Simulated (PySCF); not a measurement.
AgCl, triplet, geometry from GFN2-xTB of the parent state (such geometries of metal compounds can be far from the true shape) (another spin typed on purpose, not shown lowest) (core potentials on Ag).

PySCF was given this input:
```python
from pyscf import gto, scf, dft

mol = gto.Mole()
mol.atom = '''
    Ag   -0.000000   -0.000000   -0.587250
    Cl    0.000000    0.000000    1.623573
'''
mol.basis = 'def2-svp'
mol.ecp = {'Ag': 'def2-svp'}
mol.charge = 0
mol.spin = 2
mol.verbose = 5
mol.build()

mf = dft.ROKS(mol)
mf.xc = 'b3lyp'
mf.kernel()
mf.analyze()
```

**Question.** What does this run give for the dipole moment, number of basis functions, nuclear repulsion energy, total energy?

**Answer.** 
- dipole moment = 0.15 D
- number of basis functions = 49
- nuclear repulsion energy = 77.3125 Eh
- total energy = -606.9888 Eh

These values belong to the state on which the SCF converged, which isn't shown to be the lowest.
